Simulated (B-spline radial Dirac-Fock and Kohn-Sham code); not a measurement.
## The Db atom: differential elastic cross section for positrons at 763 eV

Method: relativistic (Dirac) partial waves in the static field of the Dirac-Fock atom, without polarisation or absorption potentials. Computed with a radial finite-basis atomic code.

```csv
θ (°),dσ/dΩ (a₀²/sr)
0,197
1,190
2,174
3,150
5,98.0
7,57.7
10,25.4
15,8.20
20,3.61
25,1.97
30,1.24
40,0.614
50,0.354
60,0.227
70,0.158
80,0.116
90,0.0899
100,0.0723
110,0.0601
120,0.0516
130,0.0454
140,0.0411
150,0.0380
160,0.0360
170,0.0349
180,0.0345
```

Q: What integrated cross sections go with this distribution?

A: The total elastic cross section is 12.4 a₀², the first transport cross section 1.31 a₀² and the second, weighted with (3/2) sin²θ, 2.34 a₀². The mean deflection is ⟨1 − cos θ⟩ = 0.106, and 2.8 % of the collisions scatter beyond 90°.
